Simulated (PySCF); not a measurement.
Input for PySCF:
```python
from pyscf import gto, scf, dft

mol = gto.Mole()
mol.atom = '''
    C     0.88196835   -0.69035601   -0.06520633
    C     2.33446101   -0.22289527   -0.00871853
    C    -0.04521944    0.45133341   -0.21727741
    H     0.63004599   -1.24911322    0.84093252
    H     0.77187846   -1.39427599   -0.90612752
    H     3.00027462   -1.07594315    0.09232763
    Cl   -1.68930543    0.26027060    0.15334852
    H     2.59685791    0.31448981   -0.91653331
    H     2.48724108    0.43935498    0.83925443
    H     0.20463477    1.31239464   -0.80956506
'''
mol.basis = 'def2-sv(p)'
mol.spin = 1
mol.verbose = 4
mol.build()

mf = dft.UKS(mol)
mf.xc = 'pbe0'
mf.kernel()
```

Task: What does this run give for the <S^2>, nuclear repulsion energy, Mulliken (on the basis functions themselves) charges in atom order, HOMO energy, dipole moment?

Result: 
```
Quantity                                                                                                                                                    Result
------------------------------------------------------------------  ----------------------------------------------------------------------------------------------
<S^2>                                                                                                                                                        0.755
nuclear repulsion energy                                                                                                                               150.5508 Eh
Mulliken (on the basis functions themselves) charges in atom order  C1 -0.20, C2 -0.35, C3 -0.17, H4 0.13, H5 0.14, H6 0.13, Cl7 -0.09, H8 0.13, H9 0.13, H10 0.15
HOMO energy                                                                                                                                               -5.65 eV
dipole moment                                                                                                                                               1.37 D
```

These values belong to the state on which the SCF converged, which isn't shown to be the lowest.
